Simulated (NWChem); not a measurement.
```csv
,SMILES,formula,geometry optimised at
A,O[SiH](O)O,SiH4O3,PBE0/def2-SVP
B,FB(Br)Br,BBr2F,PBE0/def2-SVP
C,O=C=[N][Al]([OH])[OH],CH2AlNO3,PBE-D3(BJ)/def2-SVP
D,[NH]=[Mo]([NH2])(=[O])[F],MoN2H3OF,PBE0/def2-SVP
```

**Question.** Rank by dipole moment, lowest first, as NWChem gives it at M06-L/def2-SVP; def2 core potentials past Kr. Flexible species stand in one conformer each, which need not be the lowest.

**Answer.** B (0.26 D), A (1.69 D), C (2.75 D), D (3.11 D)
